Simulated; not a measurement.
Nudged elastic band run: BClFH4N

Input:

```yaml
crystal:
  periodic: [false, false, false]
  atoms:
    - { symbol: B, position_ang: [0.023492, 0.092646, 0.251066] }
    - { symbol: "N", position_ang: [0.039065, 0.115843, 1.669073] }
    - { symbol: H, position_ang: [-0.836749, 0.158157, 2.195056] }
    - { symbol: H, position_ang: [0.852488, 0.469592, 2.181041] }
    - { symbol: Cl, position_ang: [1.507198, 0.497736, -0.595473] }
    - { symbol: H, position_ang: [-1.002785, -0.05869, -0.34981] }
    - { symbol: F, position_ang: [0.306369, -2.241191, 0.599257] }
    - { symbol: H, position_ang: [0.272121, -1.590193, 1.318489] }
basis:
  gaussian: { orbitals: "6-31G*" }
hamiltonian:
  xc: lda
neb:
  order_check: false
  images: 5
  f_tol: 0.03
  max_iterations: 60
  final_atoms:
    - { symbol: B, position_ang: [0.05533104, -0.46864909, 0.10629667] }
    - { symbol: "N", position_ang: [0.07746655, -0.22449651, 1.73570761] }
    - { symbol: H, position_ang: [-0.80286892, 0.18030873, 2.0866731] }
    - { symbol: H, position_ang: [0.86496315, 0.39846405, 1.98020759] }
    - { symbol: Cl, position_ang: [1.49252617, 0.55302018, -0.47981031] }
    - { symbol: H, position_ang: [-1.00437968, -0.0356516, -0.30646767] }
    - { symbol: F, position_ang: [0.25159489, -1.81285981, -0.0317807] }
    - { symbol: H, position_ang: [0.22656579, -1.14623594, 2.1778727] }
  initial_path:
    images:
      - { positions_ang: [[0.023492, 0.092646, 0.251066], [0.039065, 0.115843, 1.669073], [-0.836749, 0.158157, 2.195056], [0.852488, 0.469592, 2.181041], [1.507198, 0.497736, -0.595473], [-1.002785, -0.05869, -0.34981], [0.306369, -2.241191, 0.599257], [0.272121, -1.590193, 1.318489]] }
      - { positions_ang: [[0.0130545, 0.05850795, 0.16667825], [0.02208126, 0.07755724, 1.74533798], [-0.85158367, 0.00737686, 2.27259999], [0.85339611, 0.41377946, 2.26337018], [1.53953294, 0.34334496, -0.70662055], [-1.01404224, -0.05408125, -0.4329103], [0.3301668, -1.99237818, 0.57215209], [0.2685933, -1.41020703, 1.38809137]] }
      - { positions_ang: [[0.00261701, 0.0243699, 0.08229049], [0.00509752, 0.03927148, 1.82160297], [-0.86641834, -0.14340327, 2.35014398], [0.85430422, 0.35796692, 2.34569936], [1.57186787, 0.18895391, -0.81776809], [-1.02529949, -0.04947251, -0.5160106], [0.35396461, -1.74356536, 0.54504717], [0.2650656, -1.23022106, 1.45769373]] }
      - { positions_ang: [[-0.00782049, -0.00976815, -0.00209726], [-0.01188622, 0.00098572, 1.89786795], [-0.88125301, -0.29418341, 2.42768797], [0.85521233, 0.30215438, 2.42802853], [1.60420281, 0.03456287, -0.92891564], [-1.03655673, -0.04486376, -0.5991109], [0.37776241, -1.49475255, 0.51794226], [0.2615379, -1.05023509, 1.5272961]] }
      - { positions_ang: [[0.01323002, -0.16272846, 0.03403405], [0.01789804, -0.07417502, 1.8438145], [-0.85512498, -0.13601936, 2.31401635], [0.8584626, 0.3342576, 2.27875489], [1.56697726, 0.20738197, -0.77921386], [-1.02583105, -0.04179304, -0.50156316], [0.33570657, -1.6007883, 0.33470127], [0.24988053, -1.08223538, 1.74415496]] }
      - { positions_ang: [[0.03428053, -0.31568878, 0.07016536], [0.0476823, -0.14933577, 1.78976106], [-0.82899695, 0.02214468, 2.20034473], [0.86171287, 0.36636082, 2.12948124], [1.52975172, 0.38020107, -0.62951208], [-1.01510536, -0.03872232, -0.40401542], [0.29365073, -1.70682405, 0.15146029], [0.23822316, -1.11423566, 1.96101383]] }
      - { positions_ang: [[0.05533104, -0.46864909, 0.10629667], [0.07746655, -0.22449651, 1.73570761], [-0.80286892, 0.18030873, 2.0866731], [0.86496315, 0.39846405, 1.98020759], [1.49252617, 0.55302018, -0.47981031], [-1.00437968, -0.0356516, -0.30646767], [0.25159489, -1.81285981, -0.0317807], [0.22656579, -1.14623594, 2.1778727]] }
```

Command:

```bash
$ dft run input.yaml --threads 2 --pin off --max-ram 3072MiB --backend cpu --events-out ev --progress --plain --runs-dir out
```

Output, in part (warnings, iteration lines):

```
NEB end point (image 0): max|allowed force component| = 2.191e-2 eV/Å (the criterion of neb.relax_end_points is 1.000e-2)
NEB end point (image 6): max|allowed force component| = 1.656e-2 eV/Å (the criterion of neb.relax_end_points is 1.000e-2)
NEB iter   1: max|band force component| = 4.138e0 eV/Å  barrier→ = 2.0096 eV  barrier← = 3.4422 eV  Δτ_max = 0.1934 Å  (179 SCF iters)
NEB iter   2: max|band force component| = 2.680e0 eV/Å  barrier→ = 0.8745 eV  barrier← = 2.3070 eV  Δτ_max = 0.2000 Å  (157 SCF iters)
NEB iter   3: max|band force component| = 4.341e0 eV/Å  barrier→ = 0.1954 eV  barrier← = 1.6280 eV  Δτ_max = 0.1004 Å  (156 SCF iters)
NEB iter   4: max|band force component| = 1.596e0 eV/Å  barrier→ = 0.0000 eV  barrier← = 1.4326 eV  Δτ_max = 0.2000 Å  (138 SCF iters)
NEB iter   5: max|band force component| = 1.895e0 eV/Å  barrier→ = 0.0000 eV  barrier← = 1.4326 eV  Δτ_max = 0.1005 Å  (164 SCF iters)
NEB iter   6: max|band force component| = 9.251e-1 eV/Å  barrier→ = 0.0000 eV  barrier← = 1.4326 eV  Δτ_max = 0.1924 Å  (137 SCF iters)
NEB iter   7: max|band force component| = 5.121e-1 eV/Å  barrier→ = 0.0000 eV  barrier← = 1.4326 eV  Δτ_max = 0.0959 Å  (143 SCF iters)
NEB iter   8: max|band force component| = 3.044e-1 eV/Å  barrier→ = -0.0069 eV  barrier← = 1.4257 eV  CI = image 1  Δτ_max = 0.0497 Å  (140 SCF iters)
NEB iter   9: max|band force component| = 1.568e-1 eV/Å  barrier→ = -0.0031 eV  barrier← = 1.4295 eV  CI = image 1  Δτ_max = 0.0476 Å  (144 SCF iters)
NEB iter  10: max|band force component| = 2.772e-1 eV/Å  barrier→ = 0.0050 eV  barrier← = 1.4375 eV  CI = image 1  Δτ_max = 0.0218 Å  (141 SCF iters)
NEB iter  11: max|band force component| = 3.543e-1 eV/Å  barrier→ = 0.0062 eV  barrier← = 1.4388 eV  CI = image 1  Δτ_max = 0.0110 Å  (146 SCF iters)
NEB iter  12: max|band force component| = 1.476e-1 eV/Å  barrier→ = 0.0036 eV  barrier← = 1.4362 eV  CI = image 1  Δτ_max = 0.0122 Å  (141 SCF iters)
NEB iter  13: max|band force component| = 1.224e-1 eV/Å  barrier→ = 0.0028 eV  barrier← = 1.4354 eV  CI = image 1  Δτ_max = 0.0066 Å  (140 SCF iters)
NEB iter  14: max|band force component| = 1.230e-1 eV/Å  barrier→ = 0.0028 eV  barrier← = 1.4354 eV  CI = image 1  Δτ_max = 0.0022 Å  (124 SCF iters)
NEB iter  15: max|band force component| = 1.225e-1 eV/Å  barrier→ = 0.0028 eV  barrier← = 1.4354 eV  CI = image 1  Δτ_max = 0.0219 Å  (98 SCF iters)
NEB iter  16: max|band force component| = 1.599e-1 eV/Å  barrier→ = 0.0028 eV  barrier← = 1.4354 eV  CI = image 1  Δτ_max = 0.0219 Å  (137 SCF iters)
NEB iter  17: max|band force component| = 1.229e-1 eV/Å  barrier→ = 0.0028 eV  barrier← = 1.4354 eV  CI = image 1  Δτ_max = 0.0439 Å  (136 SCF iters)
NEB iter  18: max|band force component| = 2.464e-1 eV/Å  barrier→ = 0.0028 eV  barrier← = 1.4354 eV  CI = image 1  Δτ_max = 0.0205 Å  (134 SCF iters)
NEB iter  19: max|band force component| = 2.072e-1 eV/Å  barrier→ = 0.0028 eV  barrier← = 1.4354 eV  CI = image 1  Δτ_max = 0.0220 Å  (136 SCF iters)
NEB iter  20: max|band force component| = 3.004e-1 eV/Å  barrier→ = 0.0028 eV  barrier← = 1.4354 eV  CI = image 1  Δτ_max = 0.0110 Å  (134 SCF iters)
NEB iter  21: max|band force component| = 1.404e-1 eV/Å  barrier→ = 0.0028 eV  barrier← = 1.4354 eV  CI = image 1  Δτ_max = 0.0126 Å  (137 SCF iters)
NEB iter  22: max|band force component| = 1.239e-1 eV/Å  barrier→ = 0.0028 eV  barrier← = 1.4354 eV  CI = image 1  Δτ_max = 0.0039 Å  (136 SCF iters)
NEB iter  23: max|band force component| = 1.255e-1 eV/Å  barrier→ = 0.0028 eV  barrier← = 1.4354 eV  CI = image 1  Δτ_max = 0.0112 Å  (101 SCF iters)
NEB iter  24: max|band force component| = 1.328e-1 eV/Å  barrier→ = 0.0028 eV  barrier← = 1.4354 eV  CI = image 1  Δτ_max = 0.0085 Å  (136 SCF iters)
NEB iter  25: max|band force component| = 1.247e-1 eV/Å  barrier→ = 0.0028 eV  barrier← = 1.4354 eV  CI = image 1  Δτ_max = 0.0438 Å  (127 SCF iters)
NEB iter  26: max|band force component| = 2.062e-1 eV/Å  barrier→ = 0.0028 eV  barrier← = 1.4354 eV  CI = image 1  Δτ_max = 0.0868 Å  (130 SCF iters)
NEB iter  27: max|band force component| = 1.577e-1 eV/Å  barrier→ = 0.0028 eV  barrier← = 1.4354 eV  CI = image 1  Δτ_max = 0.0782 Å  (130 SCF iters)
NEB iter  28: max|band force component| = 1.233e-1 eV/Å  barrier→ = 0.0028 eV  barrier← = 1.4354 eV  CI = image 1  Δτ_max = 0.0119 Å  (133 SCF iters)
NEB iter  29: max|band force component| = 3.752e-1 eV/Å  barrier→ = 0.0028 eV  barrier← = 1.4354 eV  CI = image 1  Δτ_max = 0.0059 Å  (108 SCF iters)
NEB iter  30: max|band force component| = 1.330e-1 eV/Å  barrier→ = 0.0028 eV  barrier← = 1.4354 eV  CI = image 1  Δτ_max = 0.0052 Å  (101 SCF iters)
NEB iter  31: max|band force component| = 1.257e-1 eV/Å  barrier→ = 0.0028 eV  barrier← = 1.4354 eV  CI = image 1  Δτ_max = 0.0119 Å  (110 SCF iters)
NEB iter  32: max|band force component| = 1.445e-1 eV/Å  barrier→ = 0.0028 eV  barrier← = 1.4354 eV  CI = image 1  Δτ_max = 0.0119 Å  (132 SCF iters)
NEB iter  33: max|band force component| = 1.260e-1 eV/Å  barrier→ = 0.0028 eV  barrier← = 1.4354 eV  CI = image 1  Δτ_max = 0.0237 Å  (132 SCF iters)
NEB iter  34: max|band force component| = 1.680e-1 eV/Å  barrier→ = 0.0028 eV  barrier← = 1.4354 eV  CI = image 1  Δτ_max = 0.0238 Å  (130 SCF iters)
NEB iter  35: max|band force component| = 1.243e-1 eV/Å  barrier→ = 0.0028 eV  barrier← = 1.4354 eV  CI = image 1  Δτ_max = 0.0475 Å  (127 SCF iters)
NEB iter  36: max|band force component| = 2.091e-1 eV/Å  barrier→ = 0.0028 eV  barrier← = 1.4354 eV  CI = image 1  Δτ_max = 0.0956 Å  (129 SCF iters)
NEB iter  37: max|band force component| = 2.239e-1 eV/Å  barrier→ = 0.0028 eV  barrier← = 1.4354 eV  CI = image 1  Δτ_max = 0.0476 Å  (127 SCF iters)
NEB iter  38: max|band force component| = 2.472e-1 eV/Å  barrier→ = 0.0028 eV  barrier← = 1.4354 eV  CI = image 1  Δτ_max = 0.0238 Å  (129 SCF iters)
NEB iter  39: max|band force component| = 5.070e-1 eV/Å  barrier→ = 0.0028 eV  barrier← = 1.4354 eV  CI = image 1  Δτ_max = 0.0117 Å  (133 SCF iters)
NEB iter  40: max|band force component| = 1.307e-1 eV/Å  barrier→ = 0.0028 eV  barrier← = 1.4354 eV  CI = image 1  Δτ_max = 0.0077 Å  (134 SCF iters)
NEB iter  41: max|band force component| = 1.243e-1 eV/Å  barrier→ = 0.0028 eV  barrier← = 1.4354 eV  CI = image 1  Δτ_max = 0.0238 Å  (99 SCF iters)
NEB iter  42: max|band force component| = 1.697e-1 eV/Å  barrier→ = 0.0028 eV  barrier← = 1.4354 eV  CI = image 1  Δτ_max = 0.0268 Å  (130 SCF iters)
NEB iter  43: max|band force component| = 1.208e-1 eV/Å  barrier→ = 0.0028 eV  barrier← = 1.4354 eV  CI = image 1  Δτ_max = 0.0475 Å  (129 SCF iters)
NEB iter  44: max|band force component| = 2.364e-1 eV/Å  barrier→ = 0.0028 eV  barrier← = 1.4354 eV  CI = image 1  Δτ_max = 0.0956 Å  (127 SCF iters)
NEB iter  45: max|band force component| = 1.872e-1 eV/Å  barrier→ = 0.0028 eV  barrier← = 1.4354 eV  CI = image 1  Δτ_max = 0.0736 Å  (127 SCF iters)
NEB iter  46: max|band force component| = 1.226e-1 eV/Å  barrier→ = 0.0028 eV  barrier← = 1.4354 eV  CI = image 1  Δτ_max = 0.0040 Å  (121 SCF iters)
NEB iter  47: max|band force component| = 1.281e-1 eV/Å  barrier→ = 0.0028 eV  barrier← = 1.4354 eV  CI = image 1  Δτ_max = 0.0029 Å  (108 SCF iters)
NEB iter  48: max|band force component| = 1.238e-1 eV/Å  barrier→ = 0.0028 eV  barrier← = 1.4354 eV  CI = image 1  Δτ_max = 0.0483 Å  (103 SCF iters)
NEB iter  49: max|band force component| = 1.836e-1 eV/Å  barrier→ = 0.0028 eV  barrier← = 1.4354 eV  CI = image 1  Δτ_max = 0.0497 Å  (129 SCF iters)
NEB iter  50: max|band force component| = 1.242e-1 eV/Å  barrier→ = 0.0028 eV  barrier← = 1.4354 eV  CI = image 1  Δτ_max = 0.0703 Å  (127 SCF iters)
NEB iter  51: max|band force component| = 2.125e-1 eV/Å  barrier→ = 0.0028 eV  barrier← = 1.4354 eV  CI = image 1  Δτ_max = 0.0716 Å  (128 SCF iters)
NEB iter  52: max|band force component| = 1.200e-1 eV/Å  barrier→ = 0.0028 eV  barrier← = 1.4354 eV  CI = image 1  Δτ_max = 0.0821 Å  (128 SCF iters)
NEB iter  53: max|band force component| = 2.235e-1 eV/Å  barrier→ = 0.0028 eV  barrier← = 1.4354 eV  CI = image 1  Δτ_max = 0.0806 Å  (127 SCF iters)
NEB iter  54: max|band force component| = 1.248e-1 eV/Å  barrier→ = 0.0028 eV  barrier← = 1.4354 eV  CI = image 1  Δτ_max = 0.0290 Å  (127 SCF iters)
NEB iter  55: max|band force component| = 1.894e-1 eV/Å  barrier→ = 0.0028 eV  barrier← = 1.4354 eV  CI = image 1  Δτ_max = 0.0295 Å  (129 SCF iters)
NEB iter  56: max|band force component| = 1.235e-1 eV/Å  barrier→ = 0.0028 eV  barrier← = 1.4354 eV  CI = image 1  Δτ_max = 0.0770 Å  (129 SCF iters)
NEB iter  57: max|band force component| = 2.603e-1 eV/Å  barrier→ = 0.0028 eV  barrier← = 1.4354 eV  CI = image 1  Δτ_max = 0.0386 Å  (128 SCF iters)
NEB iter  58: max|band force component| = 2.640e-1 eV/Å  barrier→ = 0.0028 eV  barrier← = 1.4354 eV  CI = image 1  Δτ_max = 0.0193 Å  (132 SCF iters)
NEB iter  59: max|band force component| = 2.180e-1 eV/Å  barrier→ = 0.0028 eV  barrier← = 1.4354 eV  CI = image 1  Δτ_max = 0.0387 Å  (131 SCF iters)
NEB iter  60: max|band force component| = 7.445e-2 eV/Å  barrier→ = 0.0028 eV  barrier← = 1.4354 eV  CI = image 1  Δτ_max = 0.0700 Å  (130 SCF iters)
Error: NEB band did not converge after 60 iterations: max|band force component| = 7.44e-2 eV/Å (threshold 3.0e-2); raise `neb.max_iterations` in a new run, which can start from the last band evaluated (`neb.initial_path`, with `crystal.atoms` and `neb.final_atoms` set to its first and last images), …
```

It did not converge within its limit. The band didn't meet its force threshold, so its energies are provisional: the largest band force was still 0.07 eV/Å, and over the last iterations the top stayed at 0.00 eV. The orbitals stay closed-shell, which can raise the energy where a bond breaks towards radicals; this wasn't checked here.

Final band (atoms are numbered from 1 in the order of the input):

```csv
image,path coordinate (Å),energy (eV),F7–H8 (Å),B1–F7 (Å),N2–H8 (Å)
0,0.00,0.000,0.97,2.38,1.76
1,0.22,0.003,0.99,2.12,1.68
2,0.67,-0.251,1.19,1.67,1.31
3,1.11,-1.163,1.67,1.42,1.06
4,1.55,-1.428,2.21,1.37,1.03
5,2.00,-1.401,2.60,1.36,1.04
6,2.47,-1.433,2.31,1.37,1.03
```

Time of the run: 2.5 min on 2 threads of AMD EPYC 7R43 64-Core Processor (Zen 3) (shared host), peak memory 0.12 GiB.
